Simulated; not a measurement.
## Match the barriers

Saddle point of C2H8OSi, singlet (C₂H₈OSi (C[SiH](C)O) → C₂H₆Si (C[Si]C) + H₂O (still joined by a long Si–O bond); bonds formed: O2–H3; bonds broken: Si1–H3; bonds weakened to dative contacts: Si1–O2), PBE0-D4/def2-TZVP structure:

Si1  (-0.702, 0.193, 0.268)
O2  (-0.943, -1.665, -0.187)
H3  (-1.802, -1.032, 0.432)
C4  (0.897, 0.146, 1.263)
C5  (-0.241, 0.923, -1.398)
H6  (-0.495, -2.250, 0.439)
H7  (1.223, 1.165, 1.494)
H8  (1.696, -0.333, 0.685)
H9  (0.781, -0.380, 2.213)
H10  (0.031, 1.977, -1.285)
H11  (0.621, 0.393, -1.818)
H12  (-1.068, 0.865, -2.107)
(Å)

Computed with an electronic-structure code (basis: def2-TZVPP, with def2-QZVPP for the basis limit); correlated methods freeze the cores. Extrapolation: Hartree–Fock as exp(−7.88 √X), correlation as X^−2.97. Four methods, as single points on the PBE0-D4 structures, gave these electronic barriers from the start structure: 72.64, 80.58, 90.89, 103.70 kcal/mol.

(1) The methods were, in alphabetical order, BHLYP-D4, HF, PBE-D4, PBE0-D4. Which gave which? (A judgement: the text doesn't fix the answer.)

T1 diagnostic: at most 0.014. The restricted Hartree–Fock reference is unstable towards an unrestricted one at one or more of these structures.

Answers

(1) Computed: PBE-D4 72.64; PBE0-D4 80.58; BHLYP-D4 90.89; HF 103.70 kcal/mol. For comparison, CCSD(T) at an estimated basis limit (MP2 extrapolated from triple and quadruple zeta, plus CCSD(T) − MP2 in triple zeta) gives 84.63 kcal/mol.

Losses and insertions of silylenes and their heavier kin drive the gas-phase chemistry of silicon and germanium vapour deposition.

For scale, one of the runs: CCSD(T)/def2-TZVPP, 247 basis functions, launched by `dft run in.yaml --threads 4 --pin off --events-out ev --progress --plain --max-ram 9574MiB`. The run took 120 s on 4 CPU threads of an Arm Neoverse V1 (shared host), with 5.1 GiB of host memory at its peak.
